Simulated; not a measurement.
A set of 12 reactions (redistribution), with CCSD(T)/CBS values in kJ/mol:

```
                                                                                            reaction     ΔE
   `N[SiH](O)[SiH2]F` + `[NH2][Ta](=[O])([OH])[OH]` → `N[SiH2][SiH](N)O` + `[O]=[Ta]([OH])([OH])[F]`   -6.6
                   `O=C[SiH2]CS` + `[AlH2][O][SiH2][AlH2]` → `O=C[SiH2][SiH2][AlH2]` + `[AlH2][O]CS`  147.6
                             `NB(F)[O][GeH3]` + `C[SiH2]C(=N)N` → `N=[C](N)[GeH3]` + `C[SiH2]OB(N)F`  -56.9
                                 `[MgH][O][SiH3]` + `CS[SiH](N)F` → `C[S][Mg][O][SiH3]` + `N[SiH2]F`  -46.9
     `[CH3][Ga]([SH])[CH2]F` + `[OH][GeH]([F])[SH]` → `[CH3][Ga]([F])[SH]` + `[OH][GeH]([SH])[CH2]F`  -23.6
                             `B[SiH2]B(C)[SiH3]` + `CN[SiH2]Cl` → `B[SiH2][SiH2]Cl` + `CNB(C)[SiH3]`  -86.7
     `C=[C]([AlH2])[SnH3]` + `[SiH3]/N=[CH]\[GeH3]` → `[SiH3]/N=[CH]\[SnH3]` + `C=[C]([AlH2])[GeH3]`   -3.2
                    `N[SiH2][S][AlH2]` + `[MgH][O][SiH3]` → `[AlH2][S][SiH3]` + `[NH2][Mg][O][SiH3]`    1.2
`CO[SiH](F)O[SiH2]F` + `C#[C][Zr]([OH])([OH])[F]` → `O[SiH](F)O[SiH2]F` + `C#[C][Zr]([OH])([F])[O]C`  -11.9
                `C[O][Al]([OH])[SH]` + `ClC[SiH2][GeH3]` → `C[O][Al]([OH])[CH2]Cl` + `S[SiH2][GeH3]`   46.7
                                         `C[CH2][SbH2]` + `[F][SnH3]` → `[SbH3]` + `C[CH2][SnH2][F]`  -13.4
                             `N=C(N)[Se][SiH3]` + `[GeH3][SeH]` → `[SiH3][Se][GeH3]` + `N=C(N)[SeH]`   -4.7
```

Calculated with an electronic-structure code (gas phase, PBE0-D4/def2-TZVP geometries, no zero-point term in ΔE). CCSD(T)/CBS adds triple-zeta CCSD(T) − MP2 to the extrapolated MP2 energy (def2 sets, frozen cores). Double bonds are as drawn, so ΔE can hold a change between cis and trans. DFT in def2-TZVPP. B3LYP here is the variant with VWN-RPA as its local correlation; programs differ in this. def2 core potentials past Kr. For Ga, Ge, Mg, Sb, Se, Sn, Ta, Zr outer-core shells are correlated without core-valence functions, which leaves a few kJ/mol of doubt a bond. Scalar relativity is left out up to krypton. Each species was taken in one conformer, which may not be the lowest. Close contacts that the SMILES don't draw, and that count in the energies: S···Al 2.54 Å in `[AlH2][O]CS`; Cl···B 2.28 Å in `B[SiH2][SiH2]Cl`.

(1) Give the mean, mean absolute and largest difference (level minus CCSD(T)/CBS, kJ/mol) for: B3LYP-D4, ωB97X-V, B2PLYP, PBE, r2SCAN, PBE0, B3LYP, MP2/def2-TZVPP, SCS-MP2/def2-TZVPP, CCSD/def2-TZVPP, CCSD(T)/def2-TZVPP, HF/def2-QZVPP, MP2/def2-QZVPP, MP2/CBS(def2). (An estimate is asked.)

The largest T1 diagnostic in the set is 0.020, for `[O]=[Ta]([OH])([OH])[F]` (customary mark 0.02).

CCSD(T)/CBS is a level of theory with its own doubt, and the functionals carry their triple-zeta basis error, so these figures describe this set and don't rank the functionals.

## Answers

(1) The calculation gave: 
| level | mean | mean absolute | largest |
| --- | --- | --- | --- |
| B3LYP-D4 | 0.4 | 3.2 | 8.2 |
| ωB97X-V | 0.3 | 3.9 | -10.3 |
| B2PLYP | -0.4 | 1.7 | -3.9 |
| PBE | -5.9 | 8.9 | -44.9 |
| r2SCAN | -2.7 | 5.1 | -25.7 |
| PBE0 | -3.9 | 6.3 | -30.2 |
| B3LYP | -1.3 | 2.4 | -5.1 |
| MP2/def2-TZVPP | 0.0 | 2.4 | 7.9 |
| SCS-MP2/def2-TZVPP | 1.1 | 2.7 | 12.0 |
| CCSD/def2-TZVPP | 0.8 | 1.8 | 5.7 |
| CCSD(T)/def2-TZVPP | -0.3 | 1.9 | -3.7 |
| HF/def2-QZVPP | 6.6 | 8.5 | 45.6 |
| MP2/def2-QZVPP | 0.3 | 2.3 | 10.9 |
| MP2/CBS(def2) | 0.3 | 2.4 | 11.6 |

Wall-clock times of runs on species here (4 to 15 atoms): PBE0-D4/def2-TZVPP single point (47 runs), 0.35 to 14 s each on 2 to 4 threads, plus one NVIDIA H100 GPU for 4 of the runs; B3LYP-D4/def2-TZVPP single point (47 runs), 0.5 to 19 s each on 2 to 4 threads, plus one NVIDIA H100 GPU for 4 of the runs; wB97X-V/def2-TZVPP single point (47 runs), 1.1 to 26 s each on 2 to 4 threads, plus one NVIDIA H100 GPU for 4 of the runs; MP2/def2-QZVPP single point (46 runs), 3.6 to 68 s each on 2 to 4 threads, plus one NVIDIA H100 GPU for 5 of the runs; PBE0-D4/def2-TZVP vibrational analysis (29 runs), 3.5 s to 4.4 min each on 2 to 4 threads, plus one NVIDIA H100 GPU for 2 of the runs; CCSD(T)/def2-TZVPP single point (47 runs), 5.5 s to 17 min each on 2 to 4 threads, plus one NVIDIA H100 GPU for 5 of the runs. They ran on various AMD EPYC, Arm Neoverse and Intel Xeon processors (where recorded). Some hosts and some GPUs were shared, so the times are rough. The program was a development build.
